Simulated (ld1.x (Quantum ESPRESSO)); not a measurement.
## Building the ultrasoft potential for iron (Fe) (LDA (PZ), scalar-relativistic).

The input file (ld1.x (Quantum ESPRESSO) 7.5):

```
&input
   title='Fe', zed=26., rel=1, dft='PZ', iswitch=3,
   config='[Ar] 3d7 4s1 4p0 4f-2',
   nld=4, rlderiv=3.25, eminld=-2.0, emaxld=5.0, deld=0.02
 /
 &inputp
   pseudotype=3, tm=.true., lloc=-1, rcloc=2.25,
   nlcc=.true., new_core_ps=.true., rcore=1.50,
   which_augfun='PSQ', rmatch_augfun_nc=.true.,
   file_pseudopw='Fe.UPF', file_wfcaegen='ae.wfc', file_wfcncgen='nc.wfc', file_beta='beta', file_chi='chi', file_wfcusgen='us.wfc'
 /
8
4S  1  0   1.00   0.00  1.95  2.15  0.0
4S  1  0   0.00   0.50  1.95  2.15  0.0
4P  2  1   0.00   0.00  2.30  2.85  0.0
4P  2  1   0.00   1.15  2.30  2.85  0.0
3D  3  2   7.00   0.00  1.10  1.45  0.0
3D  3  2   0.00   1.70  1.10  1.45  0.0
4F  4  3  -2.00   0.45  2.20  3.00  0.0
4F  4  3  -2.00   0.95  2.20  3.00  0.0
 &test
   configts(1)='3d7 4s1 4p0'
 /
```

Command:

```bash
ld1.x < Fe.in > Fe.out
```

The program printed (shortened: banner, matrices, multipoles, cross overlaps and the repeated all-electron block are left out):

```
Program LD1 v.7.5
     --------------------------- All-electron run ----------------------------

     Fe
     scalar relativistic calculation

     atomic number is 26.00
     dft =PZ   lsd =0 sic =0 latt =0  beta=0.20 tr2=1.0E-14
     Exchange-correlation= PZ
                           (   1   1   0   0   0   0   0)
     mesh =1191 r(mesh) = 101.18024 a.u. xmin = -7.00 dx = 0.01250
     1 Ry =  13.60569312 eV, c = 137.03599908

     n l     nl                  e(Ry)          e(Ha)          e(eV)
     1 0     1S 1( 2.00)      -512.9343      -256.4671     -6978.8264
     2 0     2S 1( 2.00)       -59.7439       -29.8719      -812.8566
     2 1     2P 1( 6.00)       -50.9357       -25.4679      -693.0156
     3 0     3S 1( 2.00)        -6.5412        -3.2706       -88.9974
     3 1     3P 1( 6.00)        -4.0824        -2.0412       -55.5437
     3 2     3D 1( 7.00)        -0.2986        -0.1493        -4.0632
     4 0     4S 1( 1.00)        -0.3290        -0.1645        -4.4760
     4 1     4P 1( 0.00)        -0.0709        -0.0354        -0.9644

     final scf error:  4.4E-15 reached in  30 iterations

     Etot =   -2540.431354 Ry,   -1270.215677 Ha,  -34564.329409 eV

     Ekin =    2569.584048 Ry,    1284.792024 Ha,   34960.972012 eV
     Encl =   -6087.213521 Ry,   -3043.606760 Ha,  -82820.759135 eV
     Eh   =    1084.063107 Ry,     542.031554 Ha,   14749.429964 eV
     Exc  =    -106.864989 Ry,     -53.432495 Ha,   -1453.972251 eV

     normalization and overlap integrals

     s(1S/1S) =  1.000000  <r> =   0.0586  <r2> =    0.0046  r(max) =   0.0385
     s(2S/2S) =  1.000000  <r> =   0.2675  <r2> =    0.0845  r(max) =   0.2241
     s(2P/2P) =  1.000000  <r> =   0.2358  <r2> =    0.0683  r(max) =   0.1790
     s(3S/3S) =  1.000000  <r> =   0.8159  <r2> =    0.7703  r(max) =   0.6990
     s(3P/3P) =  1.000000  <r> =   0.8658  <r2> =    0.8879  r(max) =   0.7167
     s(3D/3D) =  1.000000  <r> =   1.2726  <r2> =    2.3222  r(max) =   0.7167
     s(4S/4S) =  1.000000  <r> =   3.1630  <r2> =   11.7223  r(max) =   2.5015
     s(4P/4P) =  1.000000  <r> =   4.9134  <r2> =   29.3364  r(max) =   3.6855

     ------------------------ End of All-electron run ------------------------

     --------------------- Generating US pseudopotential ---------------------

      Generating local potential from pseudized AE potential:
      Matching radius rcloc =   2.2500

      Local pseudo, rcloc= 2.263 Estimated cut-off energy=     4.77 Ry

      Computing core charge for nlcc:

       r > 1.52 : true rho core
      Core charge pseudized with two Bessel functions
      Integrated core pseudo-charge :   6.16
      Wfc-us  4S rcutus= 2.153  Estimated cut-off energy=     9.15 Ry
      Wfc-us  4S rcutus= 2.153  Estimated cut-off energy=    10.29 Ry
      Wfc-us  4P rcutus= 2.835  Estimated cut-off energy=     9.02 Ry
      Wfc-us  4P rcutus= 2.835  Estimated cut-off energy=    11.65 Ry
      Wfc-us  3D rcutus= 1.443  Estimated cut-off energy=    55.16 Ry
      Wfc-us  3D rcutus= 1.443  Estimated cut-off energy=    89.14 Ry
      Wfc-us  4F rcutus= 2.980  Estimated cut-off energy=    15.77 Ry
      Wfc-us  4F rcutus= 2.980  Estimated cut-off energy=    16.17 Ry

     Q pseudized with Bessel functions
     Expected ecutrho=     377.5986 due to l1=  2   l2=  2

     ------------------- End of pseudopotential generation -------------------

     Computing logarithmic derivative in   3.23223
     Computing logarithmic derivative in   3.23223
     Computing the partial wave expansion
     R is outside the sphere for l=    0 j= 0.00
     R is outside the sphere for l=    0 j= 0.00
     R is outside the sphere for l=    1 j= 0.00
     R is outside the sphere for l=    1 j= 0.00
     R is outside the sphere for l=    2 j= 0.00
     R is outside the sphere for l=    2 j= 0.00
     R is outside the sphere for l=    3 j= 0.00
     R is outside the sphere for l=    3 j= 0.00

     ---------------------- Testing the pseudopotential ----------------------

     Fe
     scalar relativistic calculation

     atomic number is 26.00   valence charge is  8.00
     dft =PZ   lsd =0 sic =0 latt =0  beta=0.20 tr2=1.0E-14
     mesh =1191 r(mesh) = 101.18024 xmin = -7.00 dx = 0.01250

     n l     nl             e AE (Ry)        e PS (Ry)    De AE-PS (Ry)
     3 2     3D   1( 7.00)       -0.29864       -0.29864        0.00000
     1 0     4S   1( 1.00)       -0.32898       -0.32898        0.00000
     2 1     4P   1( 0.00)       -0.07088       -0.07088       -0.00000

     eps = 5.4E-16  iter =  8

     Etot =   -2540.431354 Ry,   -1270.215677 Ha,  -34564.329409 eV
     Etotps =   -52.195300 Ry,     -26.097650 Ha,    -710.153234 eV

     Ekin =      29.344684 Ry,      14.672342 Ha,     399.254761 eV
     Encl =     -94.582381 Ry,     -47.291191 Ha,   -1286.858852 eV
     Ehrt =      42.474998 Ry,      21.237499 Ha,     577.901790 eV
     Ecxc =     -20.683796 Ry,     -10.341898 Ha,    -281.417379 eV
     (Ecc =      -8.595422 Ry,      -4.297711 Ha,    -116.946672 eV)
     Epseu=      -8.748805 Ry,      -4.374402 Ha,    -119.033554 eV

     ---------------------- End of pseudopotential test ----------------------
```

Generation and configuration tests took about 1.9 s on one core of a shared server CPU.

Transferability test of the new file with ld1.x, input:

```
&input
   title='Fe', zed=26., rel=1, dft='PZ', iswitch=2,
   config='[Ar] 3d7 4s1 4p0 4f-2'
 /
 &test
   file_pseudo='Fe.UPF', nconf=10,
   configts(1)='3d7 4s1 4p0',
   configts(2)='3d6 4s2 4p0',
   configts(3)='3d6 4s1 4p0',
   configts(4)='3d6 4s0 4p0',
   configts(5)='3d6 4s1 4p1',
   configts(6)='3d6 4s1.5 4p0',
   configts(7)='3d5 4s2 4p0',
   configts(8)='3d6 4s0 4p2',
   configts(9)='3d7 4s1 4p0', lsdts(9)=1,
   configts(10)='3d6 4s2 4p0', lsdts(10)=1
 /
```

```bash
ld1.x < Fe.test.in > Fe.test.out
```

Pseudopotential blocks of its output, shortened (energy terms left out; the distinct warnings before each block abridged to one line each):

```
     ---------------------- Testing the pseudopotential ----------------------

     n l     nl             e AE (Ry)        e PS (Ry)    De AE-PS (Ry)
     3 2     3D   1( 7.00)       -0.29864       -0.29864        0.00000
     1 0     4S   1( 1.00)       -0.32898       -0.32898        0.00000
     2 1     4P   1( 0.00)       -0.07088       -0.07088       -0.00000

     eps = 5.7E-16  iter =  8

     Etot =   -2540.431354 Ry,   -1270.215677 Ha,  -34564.329409 eV
     Etotps =   -52.195300 Ry,     -26.097650 Ha,    -710.153233 eV

     ---------------------- End of pseudopotential test ----------------------

          ---------------------- Testing the pseudopotential ----------------------

     n l     nl             e AE (Ry)        e PS (Ry)    De AE-PS (Ry)
     3 2     3D   1( 6.00)       -0.56965       -0.58284        0.01319  !
     1 0     4S   1( 2.00)       -0.40342       -0.40356        0.00014
     2 1     4P   1( 0.00)       -0.10550       -0.10453       -0.00097

     eps = 9.0E-15  iter = 11

     Etot =   -2540.370445 Ry,   -1270.185223 Ha,  -34563.500698 eV
     Etotps =   -52.128679 Ry,     -26.064340 Ha,    -709.246810 eV
     dEtot_ae =       0.060909 Ry
     dEtot_ps =       0.066621 Ry,   Delta E=      -0.005712 Ry

     ---------------------- End of pseudopotential test ----------------------

          ---------------------- Testing the pseudopotential ----------------------

     n l     nl             e AE (Ry)        e PS (Ry)    De AE-PS (Ry)
     3 2     3D   1( 6.00)       -1.19594       -1.21203        0.01609  !
     1 0     4S   1( 1.00)       -0.92859       -0.92986        0.00128
     2 1     4P   1( 0.00)       -0.55469       -0.55402       -0.00067

     eps = 6.0E-15  iter = 11

     Etot =   -2539.710356 Ry,   -1269.855178 Ha,  -34554.519721 eV
     Etotps =   -51.467889 Ry,     -25.733945 Ha,    -700.256308 eV
     dEtot_ae =       0.720999 Ry
     dEtot_ps =       0.727411 Ry,   Delta E=      -0.006412 Ry

     ---------------------- End of pseudopotential test ----------------------

          ---------------------- Testing the pseudopotential ----------------------

     n l     nl             e AE (Ry)        e PS (Ry)    De AE-PS (Ry)
     3 2     3D   1( 6.00)       -1.91334       -1.93481        0.02147  !
     1 0     4S   1( 0.00)       -1.49677       -1.50071        0.00395
     2 1     4P   1( 0.00)       -1.05270       -1.05384        0.00115

     eps = 7.2E-15  iter =  7

     Etot =   -2538.498203 Ry,   -1269.249101 Ha,  -34538.027538 eV
     Etotps =   -50.253231 Ry,     -25.126615 Ha,    -683.730037 eV
     dEtot_ae =       1.933152 Ry
     dEtot_ps =       1.942069 Ry,   Delta E=      -0.008917 Ry

     ---------------------- End of pseudopotential test ----------------------

          ---------------------- Testing the pseudopotential ----------------------

     n l     nl             e AE (Ry)        e PS (Ry)    De AE-PS (Ry)
     3 2     3D   1( 6.00)       -0.69231       -0.70867        0.01635  !
     1 0     4S   1( 1.00)       -0.48253       -0.48348        0.00095
     2 1     4P   1( 1.00)       -0.16568       -0.16520       -0.00048

     eps = 7.0E-15  iter = 12

     Etot =   -2540.063399 Ry,   -1270.031700 Ha,  -34559.323122 eV
     Etotps =   -51.820345 Ry,     -25.910172 Ha,    -705.051707 eV
     dEtot_ae =       0.367955 Ry
     dEtot_ps =       0.374955 Ry,   Delta E=      -0.007000 Ry

     ---------------------- End of pseudopotential test ----------------------

          ---------------------- Testing the pseudopotential ----------------------

     n l     nl             e AE (Ry)        e PS (Ry)    De AE-PS (Ry)
     3 2     3D   1( 6.00)       -0.86933       -0.88374        0.01441  !
     1 0     4S   1( 1.50)       -0.65723       -0.65783        0.00060
     2 1     4P   1( 0.00)       -0.31903       -0.31807       -0.00096

     eps = 2.0E-15  iter = 13

     Etot =   -2540.106154 Ry,   -1270.053077 Ha,  -34559.904831 eV
     Etotps =   -51.864181 Ry,     -25.932091 Ha,    -705.648131 eV
     dEtot_ae =       0.325201 Ry
     dEtot_ps =       0.331119 Ry,   Delta E=      -0.005918 Ry

     ---------------------- End of pseudopotential test ----------------------

          Warning: n=3, l=2 expected 0 nodes, found 1
     ---------------------- Testing the pseudopotential ----------------------

     n l     nl             e AE (Ry)        e PS (Ry)    De AE-PS (Ry)
     3 2     3D   1( 5.00)       -1.60355       -1.64467        0.04112  !
     1 0     4S   1( 2.00)       -1.05132       -1.05575        0.00442
     2 1     4P   1( 0.00)       -0.63847       -0.63687       -0.00160

     eps = 9.8E-15  iter = 15

     Etot =   -2539.306506 Ry,   -1269.653253 Ha,  -34549.025072 eV
     Etotps =   -51.038742 Ry,     -25.519371 Ha,    -694.417461 eV
     dEtot_ae =       1.124848 Ry
     dEtot_ps =       1.156558 Ry,   Delta E=      -0.031710 Ry

     ---------------------- End of pseudopotential test ----------------------

          ---------------------- Testing the pseudopotential ----------------------

     n l     nl             e AE (Ry)        e PS (Ry)    De AE-PS (Ry)
     3 2     3D   1( 6.00)       -0.79775       -0.81743        0.01968  !
     1 0     4S   1( 0.00)       -0.54615       -0.54765        0.00150
     2 1     4P   1( 2.00)       -0.21134       -0.21114       -0.00020

     eps = 2.3E-15  iter = 13

     Etot =   -2539.737380 Ry,   -1269.868690 Ha,  -34554.887410 eV
     Etotps =   -51.492729 Ry,     -25.746364 Ha,    -700.594262 eV
     dEtot_ae =       0.693974 Ry
     dEtot_ps =       0.702571 Ry,   Delta E=      -0.008597 Ry

     ---------------------- End of pseudopotential test ----------------------
```

The test run then stopped with an error in chargeps: “negative rho”.
